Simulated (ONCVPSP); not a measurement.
## u(r) = r·R(r): atom against pseudo-atom (Fr (Z = 87))

Columns: radius, all-electron u(r) and pseudo u(r) of the 6p shell (level -13.60 eV) of francium in the configuration [Xe] 4f14 5d10 6s2 6p6 7p1; PBE, non-relativistic, ONCV scheme, ONCVPSP 4.0.1.

```json
{"r (bohr)": "0.188", "all-electron": "-0.0251", "pseudo": "0.0158"}
{"r (bohr)": "0.375", "all-electron": "0.1811", "pseudo": "0.0615"}
{"r (bohr)": "0.562", "all-electron": "-0.2612", "pseudo": "0.1333"}
{"r (bohr)": "0.750", "all-electron": "-0.3815", "pseudo": "0.2256"}
{"r (bohr)": "0.938", "all-electron": "-0.1807", "pseudo": "0.3300"}
{"r (bohr)": "1.125", "all-electron": "0.1200", "pseudo": "0.4367"}
{"r (bohr)": "1.312", "all-electron": "0.3908", "pseudo": "0.5366"}
{"r (bohr)": "1.500", "all-electron": "0.5881", "pseudo": "0.6218"}
{"r (bohr)": "1.688", "all-electron": "0.7080", "pseudo": "0.6848"}
{"r (bohr)": "1.875", "all-electron": "0.7634", "pseudo": "0.7215"}
{"r (bohr)": "2.062", "all-electron": "0.7708", "pseudo": "0.7315"}
{"r (bohr)": "2.250", "all-electron": "0.7450", "pseudo": "0.7168"}
{"r (bohr)": "2.438", "all-electron": "0.6981", "pseudo": "0.6816"}
{"r (bohr)": "2.625", "all-electron": "0.6397", "pseudo": "0.6319"}
{"r (bohr)": "2.812", "all-electron": "0.5763", "pseudo": "0.5734"}
{"r (bohr)": "3.000", "all-electron": "0.5121", "pseudo": "0.5114"}
{"r (bohr)": "3.188", "all-electron": "0.4504", "pseudo": "0.4503"}
{"r (bohr)": "3.375", "all-electron": "0.3933", "pseudo": "0.3933"}
{"r (bohr)": "3.562", "all-electron": "0.3413", "pseudo": "0.3413"}
{"r (bohr)": "3.750", "all-electron": "0.2945", "pseudo": "0.2945"}
{"r (bohr)": "3.938", "all-electron": "0.2530", "pseudo": "0.2530"}
{"r (bohr)": "4.125", "all-electron": "0.2168", "pseudo": "0.2168"}
{"r (bohr)": "4.312", "all-electron": "0.1852", "pseudo": "0.1852"}
{"r (bohr)": "4.500", "all-electron": "0.1577", "pseudo": "0.1577"}
{"r (bohr)": "4.688", "all-electron": "0.1338", "pseudo": "0.1338"}
{"r (bohr)": "4.875", "all-electron": "0.1134", "pseudo": "0.1134"}
```

Task: How many radial nodes do the two functions have?

Result: The all-electron 6p function has n − l − 1 = 4 (the table is too coarse to show those close to the nucleus); the pseudo-wave has 0, since the states of the same l below it are removed with the core.

Task: At about which radius was the pseudo-wave matched?

Result: 3.75 bohr. The columns agree to 0.0005 from 3.19 bohr on; several derivatives are matched, so the curves merge somewhat inside the radius.

Task: Where does each function peak?

Result: Outermost all-electron maximum near 2.06 bohr, pseudo maximum near 2.06 bohr (to the table’s step).

Task: Is the pseudo-wave norm-conserving?

Result: Yes: the ONCV scheme keeps the norm inside the radius equal to the all-electron one, which fixes the energy derivative of the logarithmic derivative at the level.

Timing: the ONCVPSP run behind this took 6.3 s on one thread (processor not recorded).
